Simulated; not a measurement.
`BSC(=C)[SiH3]` + `N=CF` → `BN=CF` + `C=C([SiH3])S`  (ligand exchange at a B–S bond)

Calculated with an electronic-structure code (gas phase, PBE0-D4/def2-TZVP geometries, no zero-point term in ΔE). CCSD(T)/CBS is the MP2 limit (def2-TZVPP, def2-QZVPP) plus CCSD(T) − MP2 in def2-TZVPP, frozen cores. This one scheme is used for every species. DFT in def2-TZVPP. B3LYP here is the variant with VWN-RPA as its local correlation; programs differ in this. Each species was taken in one conformer, which may not be the lowest.

| level | ΔE (kcal/mol) | difference from CCSD(T)/CBS |
| --- | --- | --- |
| PBE-D4 | -3.0 | -2.7 |
| r2SCAN-D4 | -2.8 | -2.5 |
| PBE0-D4 | -2.0 | -1.7 |
| B3LYP-D4 | -3.9 | -3.6 |
| ωB97X-V | -1.7 | -1.4 |
| PBE | -3.9 | -3.6 |
| r2SCAN | -3.0 | -2.7 |
| B3LYP | -5.3 | -5.0 |
| SCS-MP2/def2-TZVPP | -0.9 | -0.6 |
| CCSD/def2-TZVPP | -0.9 | -0.6 |
| CCSD(T)/def2-TZVPP | -0.3 | 0.0 |
| HF/def2-QZVPP | -2.8 | -2.5 |
| MP2/def2-QZVPP | -0.3 | 0.0 |
| SCS-MP2/def2-QZVPP | -0.9 | -0.6 |
| HF/CBS(def2) | -2.8 | -2.5 |
| MP2/CBS(def2) | -0.3 | 0.0 |
| CCSD(T)/CBS | -0.3 | 0 |

Largest T1 diagnostic among the species: 0.015.

In def2-TZVPP, CCSD(T) changes the Hartree–Fock value by +2.4 kcal/mol (the triples alone add +0.6 kcal/mol) and MP2 changes it by +2.5 kcal/mol. From PBE to PBE0 (25 % exact exchange), in def2-TZVPP and without D4, ΔE moves by +1.2 kcal/mol.

CCSD(T)/CBS has its own doubt, a few kJ/mol and more with outer-core shells, so smaller differences from it don't rank the levels.

Wall-clock times of runs on species here (5 to 12 atoms): PBE-D4/def2-TZVPP single point (4 runs), 0.8 to 3.5 s each on 2 to 4 threads; r2SCAN-D4/def2-TZVPP single point (4 runs), 1.5 to 7.5 s each on 2 to 4 threads; MP2/def2-QZVPP single point (3 runs), 12 to 37 s each on 2 to 4 threads; CCSD(T)/def2-QZVPP single point, 5.7 min on 2 threads. They ran on Arm Neoverse V1 or Arm Neoverse V2. The hosts were shared, so the times are rough. The program was a development build.
